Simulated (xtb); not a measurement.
CH6BClOSi, SMILES CB(Cl)O[SiH3]. All values are semi-empirical tight-binding results from xtb (GFN2-xTB unless named), good for trends rather than for accurate numbers. Geometry optimised at GFN2-xTB. The structure was generated by enumeration, and PubChem lists no compound with its InChIKey, so it may never have been made. The values are those of a single conformer.

Computed properties:
```
Property                                       Result
--------------------------------------  -------------
orbital gap                                   5.03 eV
dipole moment                                  3.07 D
zero-point energy                       43.6 kcal/mol
G − E(el) at 298.15 K (modified RRHO)   22.4 kcal/mol
static polarisability (D4 model)           72.7 bohr³
solvation energy, GFN2-xTB/ALPB(water)  -0.9 kcal/mol
solvation energy, GFN2-xTB/ALPB(thf)    -4.9 kcal/mol
```
